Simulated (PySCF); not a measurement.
A side-by-side comparison of computed properties.

First species: C3H11NSSi2.
InChI=1S/C3H11NSSi2/c1-5-7-4-2-3-6-7/h4,7H,2-3,6H2,1H3/t7-/m0/s1

Second species: C₃H₅N₂P.
Bonds: C1–C2, C2–N3 (aromatic), N3–N4 (aromatic), N4–C5 (aromatic), C5–P6 (aromatic), C2–P6 (aromatic). Hydrogens: H7, H8, H9 on C1; H10 on N3; H11 on C5.

Levels: wB97X-D/def2-SVPD for HOMO energy, LUMO energy, HOMO–LUMO gap and static isotropic polarisability; TDDFT wB97X-D/def2-SVPD for lowest singlet excitation; TDA wB97X-D/def2-SVPD for lowest triplet excitation (Tamm–Dancoff). Geometries: GFN2-xTB. Each species is one conformer at its optimised geometry, gas phase, non-relativistic unless stated; the electronic structure was computed with PySCF and density fitting.

**Question.** Which has the higher HOMO–LUMO gap?

**Answer.** The second: 9.83 eV against 9.57 eV, a difference of 0.26 eV.

**Question.** Which of the two has the higher S1 energy, and by how much?

**Answer.** The second: 5.71 eV against 5.11 eV, a difference of 0.60 eV.

**Question.** Which of the two has the higher static isotropic polarisability, and by how much?

**Answer.** The first: 116.8 au against 71.4 au, a difference of 45.4 au.

**Question.** Which has the higher HOMO energy?

**Answer.** The first: -8.29 eV against -8.58 eV, a difference of 0.29 eV.

**Question.** Which has the higher T1 energy?

**Answer.** The first: 4.81 eV against 3.88 eV, a difference of 0.93 eV.

On the first: The polarisability is 17.31 Å³ as a volume (1 au = 0.148185 Å³), or 1.46 au for each of the 80 electrons. S1 lies 4.46 eV below the HOMO–LUMO gap; its leading configuration is HOMO→LUMO, weight 0.84.

On the second: No computed singlet falls in the visible range (750 to 380 nm, 1.65 to 3.26 eV); S1 lies 2.45 eV above its blue end. S1 lies 4.12 eV below the HOMO–LUMO gap; its leading configuration is HOMO→LUMO, weight 0.89.

Run times: of two timed runs behind this (TDDFT wB97X-D/def2-SVPD; inputs of 11 to 18 atoms), the shorter took 29 s of wall time and the longer 2.2 min, on one thread of Intel Xeon Platinum 8375C or Intel Xeon at 2.5 GHz. The hosts were shared with other jobs, which can slow a run.
